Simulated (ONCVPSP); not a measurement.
**Pseudopotentials across the periodic table**

Generated with ld1.x 7.5 (TM, RRKJ, ultrasoft, PAW), atompaw 4.2 or ONCVPSP 4.0.1. The cutoff is in Ry: for ld1.x and atompaw files where the sum of valence levels is converged to 10 mRy in a Bessel basis, for ONCV files where the hardest occupied wave has 1 mHa per electron of residual kinetic energy. The error is the largest all-electron minus pseudo excitation energy over each file’s own four to seven test configurations (ionisations up to +4, promotions, holes and added fractions of an electron), all of which were solved. The labels leave out finer settings (local radius, basis sizes, second energies), which also bear on the numbers. Spin-polarised tests are not counted. The rows are a selection from randomly drawn settings: files with unsolved tests, undetermined cutoffs or missed reference levels are left out.

A true bound ghost makes a file unfit for plane-wave use even where its test errors are small: the radial tests pick states by their node count and pass the ghost by.

```tsv
element	potential	cutoff (Ry)	largest error (meV)	bound ghosts
Cr	ONCV, PBE, scalar-relativistic, rc 0.95/1.35/2.10 (spd), local smoothed, core correction yes, reference 3s2 3p6 3d5, qcut 8.6/9.9/6.2, projectors 2/2/1	118	+536	none
Br	ONCV, PBE, scalar-relativistic, rc 1.40/1.45/0.80 (spd), local d, core correction yes, reference 3d10 4s2 4p5, qcut 4.9/5.8/17.5, projectors 2/2/0	278	-882	s, p
Rb	ONCV, PBE, scalar-relativistic, rc 1.80/2.40/1.80 (spd), local d, core correction yes, reference 4s2 4p6, qcut 6.7/5.3/6.2, projectors 2/1/0	30	+13	none
W	ONCV, PBE, scalar-relativistic, rc 1.85/1.85/2.55 (spd), local smoothed, core correction no, reference 5s2 5p6 5d4 6s1.5 6p0.5, qcut 7.7/7.2/7.5, projectors 2/2/2	43	-1.9	none
Bi	ONCV, PBE, scalar-relativistic, rc 1.45/1.85/1.30 (spd), local smoothed, core correction yes, reference 5s2 5p6 5d10 6s2 6p3, qcut 7/6.3/7.9, projectors 2/2/1	118	-55	none
Cf	ONCV, BLYP, scalar-relativistic, rc 2.10/2.25/2.00/0.90 (spdf), local f, core correction yes, reference 5f10 6s2 6p6 7s2, qcut 6.4/5.7/4.1/14.1, projectors 2/2/2/0	177	+38	s, p
```

(1) Fill in the row for W: ONCV, PBE, scalar-relativistic, rc 2.05/1.65/1.65 (spd), local smoothed, core correction yes, reference 5s2 5p6 5d5 6s1, qcut 5/9.6/6.9, projectors 2/2/2.

Results:

(1) cutoff 55 Ry, largest error -117 meV, bound ghosts: none.

Run times: 7 timed runs behind this took 3 to 11 s of wall time each (median 4.9 s), on one thread (processor not recorded).
